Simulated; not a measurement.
Born–Oppenheimer molecular dynamics of AlH4NSSi (8 atoms, charge 0, multiplicity 1). It starts from a relaxed structure.

The calculation used an electronic-structure code, RKS CAM-B3LYP/STO-3G.

```yaml
ensemble: NVT, Nosé–Hoover chain
time_step: 0.25 fs
steps_asked: 266
set_temperature: 300 K
thermostat: time constant 100 fs, chain length 3 (defaults)
seed: 635027
```

First frame:

```xyz
8
Properties=species:S:1:pos:R:3
N -1.084 1.771 -0.223
Al -0.281 0.250 -0.232
Si 1.036 -1.329 0.517
S -0.079 -1.478 -1.356
H -1.000 2.492 0.510
H -1.729 2.104 -0.958
H 2.460 -1.430 0.302
H 0.676 -2.380 1.440
```

Task: What does the run give?

Result: The run went to its last step.

```yaml
steps_done: 266
time_covered: 66.5 fs
mean_temperature_over_the_second_half: 134 K
spread_of_the_potential_energy_over_the_second_half: 4.9 meV per atom
mean_potential_energy_of_the_second_half_above_the_start: 17.8 meV per atom
```

The conserved energy stayed within 0.058 meV per atom of its start (net change 0.053 meV per atom), so the integration is sound. The mean temperature of the second half is 55 % below the set value. A run of 0.067 ps of so small a system gives no equilibrium averages. Limits of this set-up: minimal basis.

Task: What happens to the structure?

Result: The same pairs are bonded in the first frame and the last. Pairs count as bonded within 1.25 times the sum of covalent radii (0.12 Å more for H–H). The details hang on the random start.

Task: How do temperature and energy run in time?

Result: 
```
time (fs)  T (K)  potential energy less start (eV)  conserved less start (meV/atom)
      0.0    300                             0.000                             0.00
      2.0    201                             0.077                             0.04
      4.0    148                             0.119                             0.04
      6.0    217                             0.065                             0.01
      8.0    175                             0.097                             0.02
     10.0     87                             0.166                             0.05
     12.0    192                             0.084                             0.01
     14.0    166                             0.105                             0.02
     16.0     89                             0.165                             0.05
     18.0    165                             0.106                             0.02
     20.0    195                             0.084                             0.01
     22.0     89                             0.167                             0.05
     24.0    157                             0.114                             0.02
     26.0    203                             0.079                             0.01
     28.0    110                             0.152                             0.05
     30.0    152                             0.119                             0.03
     32.0    235                             0.056                             0.00
     34.0    140                             0.131                             0.04
     36.0    124                             0.144                             0.04
     38.0    202                             0.084                             0.00
     40.0    103                             0.162                             0.04
     42.0     77                             0.183                             0.05
     44.0    190                             0.096                             0.01
     46.0    165                             0.117                             0.02
     48.0     84                             0.180                             0.05
     50.0    175                             0.111                             0.01
     52.0    120                             0.154                             0.03
     54.0     32                             0.224                             0.05
     56.0    119                             0.156                             0.03
     58.0    163                             0.124                             0.01
     60.0     71                             0.196                             0.06
     62.0    174                             0.118                             0.02
     64.0    223                             0.082                             0.01
     66.0    111                             0.170                             0.05
```

Run time: 4.9 min on 1 thread of Arm Neoverse V2, with other jobs on the host, peak memory 0.089 GiB.
